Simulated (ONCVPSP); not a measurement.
# An odd input for ONCVPSP 4.0.1 (erbium)

Command:

```bash
oncvpsp.x < Er.dat > Er.out
```

Input:

```
# ATOM AND REFERENCE CONFIGURATION
# atsym  z   nc   nv     iexc    psfile
  Er 68.00    9    4        3      upf
#
#   n    l    f
    1    0    2.00
    2    0    2.00
    2    1    6.00
    3    0    2.00
    3    1    6.00
    3    2   10.00
    4    0    2.00
    4    1    6.00
    4    2   10.00
    4    3   12.00
    5    0    2.00
    5    1    6.00
    6    0    2.00
#
# PSEUDOPOTENTIAL AND OPTIMIZATION
# lmax
    3
#
#   l,   rc,      ep,       ncon, nbas, qcut
    0    2.00    0.00    4    7    7.90
    1    1.80    0.00    3    8    6.00
    2    1.60    0.31    4    7    6.80
    3    0.70    0.00    3    7   23.20
#
# LOCAL POTENTIAL
# lloc, lpopt,  rc(5),   dvloc0
    0    5    0.55    3.00
#
# VANDERBILT-KLEINMAN-BYLANDER PROJECTORs
# l, nproj, debl
    0    2    1.40
    1    3    3.50
    2    3    2.70
    3    2    3.10
#
# MODEL CORE CHARGE
# icmod, fcfact, rcfact
    2    0.35    0.65
#
# LOG DERIVATIVE ANALYSIS
# epsh1, epsh2, depsh
   -3.00    5.00    0.02
#
# OUTPUT GRID
# rlmax, drl
    6.00    0.01
#
# TEST CONFIGURATIONS
# ncnf
    4
# nvcnf
#   n    l    f
    4
    4    3   12.00
    5    0    2.00
    5    1    6.00
    6    0    1.00
#
    4
    4    3   12.00
    5    0    2.00
    5    1    6.00
    6    0    0.00
#
    4
    4    3   11.00
    5    0    2.00
    5    1    6.00
    6    0    0.00
#
    4
    4    3   12.00
    5    0    2.00
    5    1    5.00
    6    0    2.00
#
```

This is an input that runs to its end, with one change: lloc set to 0. The unchanged file is no sound one. Note: ghosts flagged at negative energy: s at -1145.5 eV, p at -259.8 eV; GHOST(+) flagged for s at 78.1 eV, d at 129.5 eV. A true bound ghost makes a file unfit for plane-wave use.

Question: How does the run end?

Answer: The program refuses the input: "test_data: rc < rc(lloc) for l = 1. Not allowed.".

```
ONCVPSP  (Optimized Norm-Conservinng Vanderbilt PSeudopotential)
scalar-relativistic version 4.0.1

test_data: rc < rc(lloc) for l = 1.  Not allowed.
test_data: rc < rc(lloc) for l = 2.  Not allowed.
test_data: rc < rc(lloc) for l = 3.  Not allowed.
ERROR: test_data found   3 ERROR; stopping
```
